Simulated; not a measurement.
Problem. Species: Es. Configuration: [Rn] 5f10 7s2 7p1 (not the ground configuration). All-electron calculation, scalar-relativistic Kohn-Sham, PBE, spin-unpolarised, spherical densities, point nucleus. Program: a radial shooting solver on a logarithmic mesh with Libxc functionals. Some entries of the table are withheld. Estimate them.

orbital,occ.,eigenvalue (eV),<r^2> (bohr^2),r(max) (bohr)
1s,2,-139384.0,0.0002103,0.007034
2s,2,-26827.59,0.003113,0.04287
2p,6,-21609.10,(1),0.03757
3s,2,-6933.984,0.01999,0.1221
3p,6,(2),0.02219,0.1269
3d,10,-4426.634,0.01861,0.1042
4s,2,-1845.437,0.09082,0.2709
4p,6,-1382.947,0.1086,0.2936
4d,10,-969.6766,0.1175,(3)
4f,14,-549.0818,0.1117,0.2536
5s,2,-428.1000,0.3721,0.5524
5p,6,-280.4647,0.4807,0.6187
5d,10,-139.6392,0.6494,0.6902
6s,2,-64.9694,1.781,1.156
6p,6,-30.2926,2.855,(4)
5f,10,-11.7333,1.489,0.8412
7s,2,-6.1687,13.89,3.001
7p,1,-1.9287,32.20,4.369

Solution. 
(1) 2p <r^2> (bohr^2): 0.002917
(2) 3p eigenvalue (eV): -5511.614
(3) 4d r(max) (bohr): 0.2961
(4) 6p r(max) (bohr): 1.403

Run time: the run behind this took 0.35 s of wall time on one thread (processor not recorded).
